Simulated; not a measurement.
`BN(C)[SiH3]`, relaxed with RKS PBE-D4/def2-SVP from a rough embedded geometry. The force threshold is 0.03 eV/Å; the program also tests the step.

Charge 0, multiplicity 1.

Start:

```xyz
12

B     0.420    0.433   -1.476
N     0.301   -0.480   -0.266
C     1.168   -0.035    0.866
Si   -1.459   -0.462    0.196
H     0.792    0.088   -2.485
H     0.202    1.657   -1.317
H     2.220   -0.069    0.491
H     0.882    0.983    1.155
H     1.108   -0.753    1.657
H    -1.579   -1.381    1.377
H    -2.263   -0.885   -0.851
H    -1.791    0.904    0.653
```

| step | energy (eV) | largest force (eV/Å) | largest move (Å) |
| --- | --- | --- | --- |
| 1 | -11196.6368 | 2.954 | 0.000 |
| 2 | -11197.0837 | 0.978 | 0.199 |
| 3 | -11197.2623 | 0.751 | 0.197 |
| 4 | -11197.4469 | 0.712 | 0.200 |
| 5 | -11197.6686 | 0.577 | 0.195 |
| 6 | -11197.8659 | 0.584 | 0.200 |
| 7 | -11198.0502 | 0.625 | 0.196 |
| 8 | -11198.1943 | 0.492 | 0.200 |
| 9 | -11198.3022 | 0.460 | 0.200 |
| 10 | -11198.3677 | 0.290 | 0.200 |
| 11 | -11198.4062 | 0.231 | 0.200 |
| 12 | -11198.4270 | 0.392 | 0.200 |
| 13 (rejected) | -11198.4079 | 0.928 | 0.139 |
| 14 | -11198.4348 | 0.106 | 0.069 |
| 15 | -11198.4375 | 0.148 | 0.060 |
| 16 | -11198.4382 | 0.128 | 0.035 |
| 17 | -11198.4404 | 0.011 | 0.025 |

End:

```xyz
12

B     0.569    0.311   -1.527
N     0.171    0.067   -0.197
C     1.080    0.253    0.938
Si   -1.481   -0.479    0.207
H    -0.230    0.143   -2.430
H     1.709    0.686   -1.746
H     2.075    0.576    0.576
H     0.699    1.026    1.642
H     1.207   -0.689    1.516
H    -1.396   -1.770    0.979
H    -2.263   -0.666   -1.055
H    -2.141    0.542    1.097
```

Hardware: 2 threads of a server CPU on a shared host. Wall time 37 s, peak host memory 0.15 GiB.
